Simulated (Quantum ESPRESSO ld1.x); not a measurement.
The americium ion Am73+, 22 electrons, occupied as [Ar] 3d4 (the NIST ground configuration). Method: scalar-relativistic Kohn-Sham, LDA (Slater exchange, VWN5 correlation), spin-polarised, spherical densities, point nucleus; open shells are filled with parallel spins first; computed with ld1.x of Quantum ESPRESSO 7.5.

Normalised radial functions P(r) = r R(r), r in bohr:

r	3p up
0.0005862	0.0108
0.0007275	0.0153
0.0009029	0.0215
0.001121	0.0303
0.001391	0.0427
0.001726	0.0600
0.002125	0.0832
0.002638	0.1165
0.003274	0.1625
0.004063	0.2256
0.005042	0.3111
0.006208	0.4201
0.007705	0.5670
0.009563	0.7526
0.01187	0.9773
0.01473	1.2326
0.01828	1.4949
0.02251	1.7122
0.02793	1.8321
0.03467	1.7513
0.04303	1.3724
0.0534	0.6369
0.06628	-0.4140
0.0816	-1.5465
0.1013	-2.5299
0.1257	-2.9757
0.156	-2.7241
0.1936	-1.9456
0.2403	-1.0540
0.2959	-0.4299
0.3672	-0.1155
0.4557	-0.0193

3p up: eigenvalue -10031.6 eV, 1 radial node at r = 0.0612 bohr, <r> = 0.138 bohr, 90 % of the charge inside 0.205 bohr.

Timing: the calculation behind this needed 0.87 s (wall time) on one thread (processor not recorded).
